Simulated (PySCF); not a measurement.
**Ionisation energy of At⁶²⁺ by level of theory**

At⁶²⁺ [Ar] 3d5 (6S) → At⁶³⁺ [Ar] 3d4 (5D), as a difference of total energies. Computed with PySCF 2.14 in an uncontracted even-tempered set (17 s from 17 bohr⁻², ratio 2.5; 13 p from 23 bohr⁻², ratio 2.5; 7 d from 23 bohr⁻², ratio 2.5; 4 f from 85 bohr⁻², ratio 2.7; 3 g from 130 bohr⁻², ratio 2.7), with the spin-free X2C one-electron Hamiltonian (Gaussian nucleus). Correlated levels: outer shells: [Ne] frozen; virtual orbitals above 40 to 60 times the deepest correlated orbital energy dropped. The calculations carry no spin-orbit coupling.

| method | ionisation energy (eV) |
| --- | --- |
| UHF | 6848.0 |
| LDA | 6842.2 |
| PBE | 6841.8 |
| PBE0 | 6843.9 |
| r2SCAN | 6844.9 |
| TPSS | 6840.5 |
| TPSSh | 6841.4 |
| MP2 (outer shells) | 6848.3 |
| SCS-MP2 (outer shells) | 6847.7 |

Spin-orbit coupling is strong in these open shells (close to jj coupling). The scalar numbers leave it out and a first-order estimate fails, so it can dominate the gap to the real levels.

Breit and QED terms and the two-electron picture change are absent.

For comparison: 6759 ± 15 eV (theoretical estimate listed by NIST; NIST Atomic Spectra Database, ionization energies).
